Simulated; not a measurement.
Program: an electronic-structure code.

input.yaml

```yaml
crystal:
  periodic: [false, false, false]
  atoms:
    - { symbol: Ge, position_ang: [0.613194, 0.194119, -0.229443] }
    - { symbol: H, position_ang: [0.530871, 0.028023, 1.265069] }
    - { symbol: Cl, position_ang: [2.639863, 0.667595, -0.758605] }
    - { symbol: Cl, position_ang: [-0.610021, 1.794282, -0.944623] }
    - { symbol: Cl, position_ang: [0.102298, -1.599244, -1.279165] }
    - { symbol: O, position_ang: [-2.245401, -0.585948, 1.121902] }
    - { symbol: Si, position_ang: [-3.611168, -0.965691, 0.250405] }
    - { symbol: H, position_ang: [-3.864186, -2.424225, 0.284634] }
    - { symbol: H, position_ang: [-4.791083, -0.277911, 0.823693] }
    - { symbol: H, position_ang: [-3.378912, -0.517285, -1.130977] }
    - { symbol: H, position_ang: [0.763194, 0.294119, -0.229443] }
basis:
  gaussian: { orbitals: def2-SVP }
hamiltonian:
  xc: hf
neb:
  order_check: false
  images: 9
  f_tol: 0.05
  max_iterations: 8
  final_atoms:
    - { symbol: Ge, position_ang: [-0.25218476, -0.25102624, -0.85371281] }
    - { symbol: H, position_ang: [-0.44878629, 1.24511925, 3.13542935] }
    - { symbol: Cl, position_ang: [1.41325539, -1.02392299, 0.21211192] }
    - { symbol: Cl, position_ang: [-0.11724437, 1.86771968, -0.95768333] }
    - { symbol: Cl, position_ang: [-0.26237076, -1.0477065, -2.83009339] }
    - { symbol: O, position_ang: [-1.69513639, -0.69829374, -0.05383999] }
    - { symbol: Si, position_ang: [-3.26993592, -1.21899031, -0.05409535] }
    - { symbol: H, position_ang: [-3.30686418, -2.67676304, -0.28731045] }
    - { symbol: H, position_ang: [-3.85566802, -0.90127879, 1.2613288] }
    - { symbol: H, position_ang: [-4.0210302, -0.529443, -1.12425898] }
    - { symbol: H, position_ang: [-1.0362365, 0.80178568, 3.00792522] }
  initial_path: idpp
```

Run as:

```bash
$ dft run input.yaml --threads 4 --pin off --max-ram 5120MiB --backend cpu --events-out ev --progress --plain --runs-dir out
```

Question: What happens when this is run, and what is wrong with the input?

Answer: The last atom was typed 0.18 Å from the first. The program accepted the input, but its numbers aren't properties of this system. The run was cut off at its time limit.

```
WARN: NEB end point (image 0): max|allowed force component| = 7.602e3 eV/Å (the criterion of neb.relax_end_points is 1.000e-2). That is over neb.f_tol: it is no minimum, so the barrier can be far off. Relax it first
NEB end point (image 10): max|allowed force component| = 8.479e-3 eV/Å (the criterion of neb.relax_end_points is 1.000e-2)
NEB iter   1: max|band force component| = 1.610e2 eV/Å  barrier→ = 0.0000 eV  barrier← = 870.6168 eV  Δτ_max = 0.2000 Å  (582 SCF iters)
NEB iter   2: max|band force component| = 3.372e1 eV/Å  barrier→ = 0.0000 eV  barrier← = 870.6168 eV  Δτ_max = 0.2000 Å  (337 SCF iters)
NEB iter   3: max|band force component| = 7.671e0 eV/Å  barrier→ = 0.0000 eV  barrier← = 870.6168 eV  Δτ_max = 0.2000 Å  (307 SCF iters)
NEB iter   4: max|band force component| = 1.022e1 eV/Å  barrier→ = 0.0000 eV  barrier← = 870.6168 eV  Δτ_max = 0.1020 Å  (313 SCF iters)
Error: SIGTERM received: run cancelled behind 453 evaluations of the mean field
```

Timing: the run behind this (11 atoms in its input) was stopped at its time limit after 90 s of wall time on 4 threads of Arm Neoverse V1, with a peak memory of 0.45 GiB. The host was shared, so the time is rough. The program was a development build.
